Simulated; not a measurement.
The program was given this input for a square-pyramidal TeF₄ (the free molecule is a seesaw) with one Te–F bond stretched to 1.8 times its length:
Input:
```yaml
crystal:
  periodic: [false, false, false]
  atoms:
    - {symbol: Te, position_ang: [-0.00525174, -0.00164746, 0.34667291]}
    - {symbol: F, position_ang: [1.84838779, 2.54686240, -1.13888061]}
    - {symbol: F, position_ang: [1.41932470, -1.01478931, -0.48419716]}
    - {symbol: F, position_ang: [-1.00937631, -1.40943202, -0.52286492]}
    - {symbol: F, position_ang: [-1.40415301, 1.01954865, -0.51730235]}
basis:
  gaussian:
    orbitals: STO-3G
hamiltonian:
  xc: hf
scf: {lower_state_search: off}
magnetization: {spin_polarized: true}
```

**Question.** What does this run give for the number of basis functions, <S^2>, total energy?

**Answer.** 
| Item | Value |
|---|---|
| number of basis functions | 47 |
| <S^2> | 1.140 |
| total energy | -6939.0396 Eh |

This is a broken-symmetry solution with equal numbers of up and down electrons, not a pure singlet (whose <S^2> is 0). Its stability was not checked, so a lower state may exist.
